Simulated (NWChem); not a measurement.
```json
[
 {"": "A", "SMILES": "[CH3][Al]([F])[F]", "formula": "CH3AlF2", "geometry optimised at": "PBE0/def2-SVP"},
 {"": "B", "SMILES": "[O]=[Nb]([Cl])([Cl])[Cl]", "formula": "NbOCl3", "geometry optimised at": "PBE0/def2-SVP"},
 {"": "C", "SMILES": "[I][Tl]", "formula": "TlI", "geometry optimised at": "PBE0/def2-SVP"},
 {"": "D", "SMILES": "[O]=[Zr]=[O]", "formula": "ZrO2", "geometry optimised at": "PBE0/def2-SVP"}
]
```

### Question
Rank by dipole moment, lowest first, as NWChem gives it at PBE/def2-SVP; def2 core potentials past Kr.

### Answer
B (1.03 D), A (2.21 D), C (4.15 D), D (7.12 D)
